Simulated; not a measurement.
The numbers below are computed, except where a source is named.
Species: Cm I. Configuration: [Rn] 5f7 6d1 7s2. Code: a radial shooting solver on a logarithmic mesh with Libxc functionals. Model: scalar-relativistic Kohn-Sham, PBE, spin-unpolarised, spherical densities, finite nucleus; Fermi nuclear charge, rms radius 5.8153 fm; hard spherical wall at 15 bohr.

Normalised radial functions P(r) = r R(r), r in bohr:

r	5p	6s
0.001183	0.0085	0.0860
0.001642	0.0143	0.1025
0.002261	0.0235	0.1188
0.003139	0.0390	0.1331
0.004357	0.0640	0.1407
0.006	0.1019	0.1353
0.00833	0.1594	0.1084
0.01156	0.2383	0.0520
0.01605	0.3322	-0.0352
0.0221	0.4123	-0.1341
0.03069	0.4242	-0.2044
0.0426	0.2814	-0.1734
0.05913	-0.0597	0.0007
0.08143	-0.4597	0.2259
0.113	-0.5724	0.2701
0.1569	-0.0635	-0.0412
0.2178	0.7027	-0.3905
0.3	0.7076	-0.1932
0.4165	-0.3705	0.4299
0.5781	-1.3702	0.4834
0.7962	-1.2583	-0.3094
1.105	-0.5531	-1.0006
1.534	-0.1188	-0.8903
2.13	-0.0111	-0.4050
2.933	-0.0004	-0.1016
4.072	0.0000	-0.0120
5.652	0.0000	-0.0005
7.846	0.0000	0.0000
10.81	0.0000	0.0000
15	0.0000	0.0000

5p: eigenvalue -247.54 eV, 3 radial nodes at r = 0.0564, 0.161, 0.379 bohr, <r> = 0.692 bohr, 90 % of the charge inside 0.983 bohr. 6s: eigenvalue -55.885 eV, 5 radial nodes at r = 0.0142, 0.0591, 0.152, 0.333, 0.716 bohr, <r> = 1.35 bohr, 90 % of the charge inside 1.91 bohr.

Time and hardware: the run behind this took 0.25 s of wall time on one thread (processor not recorded).
